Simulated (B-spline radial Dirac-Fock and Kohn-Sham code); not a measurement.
Model: configuration-average Dirac-Fock orbitals. Program: a radial B-spline solver.

Q: This computed X-ray form factor belongs to an atom or ion in its tabulated ground configuration. Which?

```
sin θ/λ (Å⁻¹)      f₀
         0.15  41.675
          0.3  40.725
          0.6  37.268
          0.9  32.551
          1.6  22.030
          1.8  19.850
            2  18.066
          3.5  10.561
            6   5.138
```

A: U⁵⁰⁺, with 42 electrons in [Kr] 4d6. f₀ tends to the number of electrons as s goes to zero, which the first rows give only roughly, and the rate of fall reflects the nuclear charge, 92.

Q: This computed X-ray form factor belongs to an atom or ion in its tabulated ground configuration. Which?

| sin θ/λ (Å⁻¹) | f₀ |
| --- | --- |
| 0.13 | 40.168 |
| 0.16 | 39.752 |
| 0.37 | 35.078 |
| 0.45 | 32.808 |
| 0.67 | 26.580 |
| 0.82 | 23.016 |
| 1.23 | 16.806 |
| 1.84 | 11.544 |
| 3.37 | 5.272 |

A: Nd¹⁹⁺, with 41 electrons in [Kr] 4d5. f₀ tends to the number of electrons as s goes to zero, which the first rows give only roughly, and the rate of fall reflects the nuclear charge, 60.
